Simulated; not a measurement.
N3+, configuration [He] 2s2. Method: non-relativistic Kohn-Sham, exchange-only r2SCAN, spin-unpolarised, spherical densities, point nucleus; meta-GGA in the generalised Kohn-Sham scheme; computed with a radial shooting solver on a logarithmic mesh with Libxc functionals.

Unscreened Slater integrals over Kohn-Sham orbitals (eV).

integral    value
F0(2s,2s)  22.118
F0(2s,1s)  30.917
G0(2s,1s)  2.5638
F0(1s,1s)  112.33

Time and hardware: the run behind this took 0.03 s of wall time on one thread (processor not recorded).
